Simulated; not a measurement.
C$_{8}$H$_{4}$Hf (`C#[C][Hf]([C]#C)([C]#C)[C]#C`). Total charge 0; spin multiplicity 1. Hf takes the def2 core potential.

```xyz
13

C    -2.379   -2.400    0.189
C    -1.525   -1.538    0.118
Hf   -0.001    0.000    0.001
C    -0.498    1.393   -1.585
C    -0.771    2.172   -2.478
C     1.919   -0.914   -0.420
C     2.996   -1.424   -0.662
C     0.101    1.060    1.889
C     0.154    1.652    2.950
H    -3.129   -3.157    0.250
H    -1.012    2.856   -3.260
H     3.942   -1.873   -0.872
H     0.203    2.172    3.881
```

(1) List the harmonic frequencies (cm⁻¹, unscaled) at PBE0-D4/def2-TZVP. (An estimate is asked.)

(2) Is this a minimum?

(3) Give the ideal-gas thermochemistry at 298.15 K and 1 bar (rigid rotor, harmonic oscillator; point group Td, symmetry number 12).

Answers

(1) The program gave: 56, 56, 58, 58, 58, 146, 146, 146, 216, 216, 216, 237, 237, 430, 434, 434, 434, 730, 730, 730, 732, 732, 732, 732, 732, 2081, 2081, 2081, 2086, 3450, 3450, 3450, 3450.

(2) Yes, all 33 modes are real.

(3) Zero-point energy 188.7 kJ/mol; H(298) − E = 226.5 kJ/mol; entropy 479.3 J/(mol·K), of which translation 179.1, rotation 107.0, vibration 193.2; G(298) − E = 83.5 kJ/mol. Modes under 100 cm⁻¹ are hindered rotations or soft bends, so the harmonic entropy is rough.

Wall times of runs on this molecule (13 atoms): PBE0-D4/def2-TZVP relaxation, 33 s; PBE0-D4/def2-TZVP vibrational analysis, 4.4 min. They ran on one NVIDIA H100 GPU, with 2 threads of AMD EPYC 7R13. The hosts and some GPUs were shared with other jobs. The program was a development build.
